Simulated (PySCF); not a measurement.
Molfile (atoms numbered from 1):
```
C5H9Cl2FSi2
     RDKit          3D

 19 19  0  0  0  0  0  0  0  0999 V2000
    0.0851   -1.4422    1.3158 F   0  0  0  0  0  0  0  0  0  0  0  0
    0.0152   -1.2688   -0.0704 C   0  0  2  0  0  0  0  0  0  0  0  0
    1.8007   -0.9802   -0.7159 Si  0  0  0  0  0  4  0  0  0  0  0  0
    2.3337    0.6778   -0.0075 C   0  0  0  0  0  0  0  0  0  0  0  0
    1.5034    1.5811    0.5151 C   0  0  0  0  0  0  0  0  0  0  0  0
   -0.3737    1.4561    0.6301 Si  0  0  0  0  0  4  0  0  0  0  0  0
   -0.9211   -0.1037   -0.3491 C   0  0  2  0  0  0  0  0  0  0  0  0
   -2.3313   -0.4762    0.0351 C   0  0  0  0  0  0  0  0  0  0  0  0
   -3.3966    0.9408   -0.0038 Cl  0  0  0  0  0  0  0  0  0  0  0  0
   -3.0150   -1.7209   -1.0530 Cl  0  0  0  0  0  0  0  0  0  0  0  0
   -0.4102   -2.2063   -0.4485 H   0  0  0  0  0  0  0  0  0  0  0  0
    2.6462   -2.0635   -0.2114 H   0  0  0  0  0  0  0  0  0  0  0  0
    1.7451   -0.9599   -2.1819 H   0  0  0  0  0  0  0  0  0  0  0  0
    3.3982    0.8905   -0.0184 H   0  0  0  0  0  0  0  0  0  0  0  0
    1.9214    2.4974    0.9188 H   0  0  0  0  0  0  0  0  0  0  0  0
   -0.9402    2.6451   -0.0118 H   0  0  0  0  0  0  0  0  0  0  0  0
   -0.7988    1.3215    2.0242 H   0  0  0  0  0  0  0  0  0  0  0  0
   -0.8914    0.1056   -1.4208 H   0  0  0  0  0  0  0  0  0  0  0  0
   -2.3807   -0.8850    1.0458 H   0  0  0  0  0  0  0  0  0  0  0  0
  1  2  1  0
  2  3  1  0
  3  4  1  0
  4  5  2  0
  5  6  1  0
  6  7  1  0
  7  8  1  0
  8  9  1  0
  8 10  1  0
  7  2  1  0
  2 11  1  6
  3 12  1  0
  3 13  1  0
  4 14  1  0
  5 15  1  0
  6 16  1  0
  6 17  1  0
  7 18  1  6
  8 19  1  0
M  END
```

Method: NMR shieldings at PBE0/pcSseg-1/GIAO, geometry from GFN2-xTB, in PySCF (gas phase, a single conformation, non-relativistic).

Scale: ¹³C, ¹H, ²⁹Si against TMS; ¹⁹F against CFCl3; ³⁵Cl against HCl (reference shieldings calculated alike).

```
atoms  nucleus  count  Hirshfeld charge  δ (ppm)
  Si6     ²⁹Si      1              0.31    -57.0
  H16       ¹H      1             -0.08     4.66
  Si3     ²⁹Si      1              0.34    -54.9
  H17       ¹H      1             -0.07        ?
 Cl10     ³⁵Cl      1             -0.05        ?
   C2      ¹³C      1             -0.03        ?
   F1      ¹⁹F      1             -0.11        ?
  Cl9     ³⁵Cl      1             -0.02      270
   C5      ¹³C      1             -0.13    157.3
  H14       ¹H      1              0.04     7.16
  H13       ¹H      1             -0.07     4.37
  H11       ¹H      1              0.03        ?
  H12       ¹H      1             -0.07     4.53
   C4      ¹³C      1             -0.13        ?
   C7      ¹³C      1             -0.14     46.5
  H18       ¹H      1              0.04     1.89
  H19       ¹H      1              0.05     6.17
  H15       ¹H      1              0.05     7.41
   C8      ¹³C      1              0.03     87.5
```

Q: Fill in the missing shifts.

A: 
- C4: 147.9 ppm, alkene CH; an sp2 carbon of a C=C bond
- C2: 87.5 ppm, sp3 CH bonded to F and Si; deshielded by the electronegative neighbour
- H11: 5.59 ppm, hydrogen on an sp3 CH bonded to F and Si; its carbon carries F, which withdraws density
- H17: 4.49 ppm, hydrogen on a silicon bonded to 2 C, in a 6-membered ring
- F1: -256.3 ppm, fluorine on an sp3 carbon
- Cl10: 273 ppm, chlorine bonded to C

Carbons that carry Cl, above all several Cl atoms, come out too deshielded, partly because spin–orbit coupling is missing. Shifts are as computed. Against solution values, carbons near 30 ppm lie about +3 ppm off and those near 130 ppm about +5 ppm; carbons on Cl a further +6 ppm. Of 1309 compounds with measured shifts, 239 miss one by over three times the rms of a fit or turn the order of signals round; such compounds aren't used in these exercises. Unscaled 19F shifts against computed CFCl3 carry errors that often reach 10 to 50 ppm.

The PBE0/pcSseg-1 NMR shielding run behind this (19 atoms in its input) took 85 s of wall time on one thread of Arm Neoverse V1, with a peak memory of 1.1 GiB. The host was shared with other jobs, which can slow a run.
